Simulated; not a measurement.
`C=C[SiH2]C=N` + NH₃ → `N=C[SiH2]N` + `C=C`  (ligand exchange at the Si–C bond)

Gas-phase electronic energies from the program, PBE0-D4/def2-TZVP geometries. CCSD(T)/CBS adds triple-zeta CCSD(T) − MP2 to the extrapolated MP2 energy (def2 sets, frozen cores). This one scheme is used for every species. DFT in def2-TZVPP. B3LYP here is the variant with VWN-RPA as its local correlation; programs differ in this. Each species was taken in one conformer, which may not be the lowest.

`C=C[SiH2]C=N`:

```xyz
12

C    -0.780    2.091   -0.615
C    -0.358    0.854   -0.862
Si    0.927    0.009    0.170
C     0.316   -1.680    0.762
N    -0.782   -2.137    0.317
H    -0.390    2.675    0.214
H    -1.537    2.576   -1.225
H    -0.794    0.311   -1.698
H     2.185   -0.238   -0.590
H     1.266    0.850    1.352
H     0.937   -2.248    1.473
H    -0.989   -3.062    0.702
```

NH₃:

Z-matrix (Å, degrees):
```
N
H 1 1.013
H 1 1.013 2 107.1
H 1 1.013 2 107.1 3 -114.5
```

`N=C[SiH2]N`:

Cartesian coordinates in Å:
```
N 0.263 0.172 1.827
C 0.815 -0.436 0.858
Si 0.100 -0.255 -0.887
N -1.280 0.751 -1.014
H 0.744 -0.010 2.710
H 1.705 -1.073 1.005
H -0.251 -1.624 -1.352
H 1.184 0.298 -1.744
H -2.126 0.440 -0.559
H -1.154 1.737 -0.844
```

`C=C`:

```xyz
6

C     0.610   -0.257   -0.011
C    -0.610    0.257    0.011
H     0.819   -1.205   -0.494
H     1.449    0.250    0.452
H    -0.819    1.205    0.494
H    -1.449   -0.250   -0.452
```

| level | ΔE (kJ/mol) | difference from CCSD(T)/CBS |
| --- | --- | --- |
| PBE-D4 | -40.9 | 6.0 |
| r2SCAN-D4 | -47.5 | -0.6 |
| PBE0-D4 | -43.9 | 3.0 |
| B3LYP-D4 | -48.2 | -1.3 |
| ωB97X-V | -48.6 | -1.7 |
| ωB97M-V | -48.9 | -2.0 |
| B2PLYP | -50.9 | -4.0 |
| PBE | -43.4 | 3.5 |
| r2SCAN | -48.3 | -1.4 |
| PBE0 | -46.2 | 0.7 |
| B3LYP | -52.1 | -5.2 |
| HF/def2-TZVPP | -60.3 | -13.4 |
| MP2/def2-TZVPP | -47.0 | -0.1 |
| SCS-MP2/def2-TZVPP | -49.2 | -2.3 |
| CCSD/def2-TZVPP | -49.2 | -2.3 |
| CCSD(T)/def2-TZVPP | -46.9 | 0.0 |
| HF/def2-QZVPP | -60.7 | -13.8 |
| MP2/def2-QZVPP | -47.1 | -0.2 |
| SCS-MP2/def2-QZVPP | -49.4 | -2.5 |
| HF/CBS(def2) | -60.7 | -13.8 |
| MP2/CBS(def2) | -47.0 | -0.1 |
| CCSD/CBS(def2) | -49.3 | -2.4 |
| CCSD(T)/CBS | -46.9 | 0 |

Largest T1 diagnostic among the species: 0.012.

In def2-TZVPP, CCSD(T) changes the Hartree–Fock value by +13.4 kJ/mol (the triples alone add +2.3 kJ/mol) and MP2 changes it by +13.3 kJ/mol. The D4 term adds +4.0 kJ/mol with B3LYP and +2.4 kJ/mol with PBE0; it sums over pairs of atoms, weighted by their polarisabilities, and B3LYP, whose exchange is more repulsive, gets the larger term.

CCSD(T)/CBS has its own doubt, a few kJ/mol and more with outer-core shells, so smaller differences from it don't rank the levels.

Wall-clock times of runs on species here (4 to 12 atoms): B97M-V/def2-TZVPP single point (3 runs), 1.2 to 11 s each on 2 threads; PBE-D4/def2-TZVPP single point (4 runs), 0.65 to 2.9 s each on 2 to 4 threads; r2SCAN-D4/def2-TZVPP single point (4 runs), 1.1 to 6 s each on 2 to 4 threads; CCSD(T)/def2-QZVPP single point (2 runs), 7 to 10 s each on 2 threads, plus one NVIDIA H100 GPU for one of the runs; PBE0-D4/def2-TZVP relaxation (4 runs), 2.4 to 34 s each on 2 to 4 threads; CCSD(T)/def2-TZVPP single point (4 runs), 1.6 s to 2.3 min each on 2 to 4 threads. They ran on various AMD EPYC and Arm Neoverse processors. The hosts and some GPUs were shared, so the times are rough. The program was a development build.
